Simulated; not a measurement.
Results of a calculation; reference values are marked as such.
Q: Species: Cm36+. Configuration: [Kr] 4d10 4f14. Code: a radial shooting solver on a logarithmic mesh with Libxc functionals. Model: Dirac Kohn-Sham, PBE, spin-unpolarised, spherical densities, finite nucleus; Fermi nuclear charge, rms radius 5.8153 fm. Some entries of the table are withheld. Estimate them.

orbital  occ.  eigenvalue (eV)  <1/r> (bohr^-1)  <r> (bohr)
1s1/2       2        -129562.9            132.4         (1)
2s1/2       2        -25549.34            33.83     0.05288
2p1/2       2        -24749.25            33.84     0.04252
2p3/2       4        -20004.37            23.96     0.05330
3s1/2       2        -7381.373            12.28         (2)
3p1/2       2        -7010.223            12.20      0.1289
3p3/2       4        -5899.956            9.575      0.1481
3d3/2       4        -5311.140            9.480         (3)
3d5/2       6        -5090.692            8.974         (4)
4s1/2       2        -2730.065            5.327      0.2954
4p1/2       2        -2558.566              (5)      0.2924
4p3/2       4        -2254.303              (6)      0.3276
4d3/2       4        -1981.087            4.176      0.3204
4d5/2       6        -1924.669            4.002      0.3304
4f5/2       6        -1566.739            3.780      0.3103
4f7/2       8        -1550.894            3.716      0.3149
5s1/2       0        -1360.817            2.674      0.5575
5p1/2       0        -1284.996            2.601      0.5656
5p3/2       0        -1181.820            2.288      0.6149

A: 
(1) 1s1/2 <r> (bohr): 0.01281
(2) 3s1/2 <r> (bohr): 0.1377
(3) 3d3/2 <r> (bohr): 0.1273
(4) 3d5/2 <r> (bohr): 0.1329
(5) 4p1/2 <1/r> (bohr^-1): 5.226
(6) 4p3/2 <1/r> (bohr^-1): 4.336

The run behind this needed 0.12 s of wall time on one thread (processor not recorded).
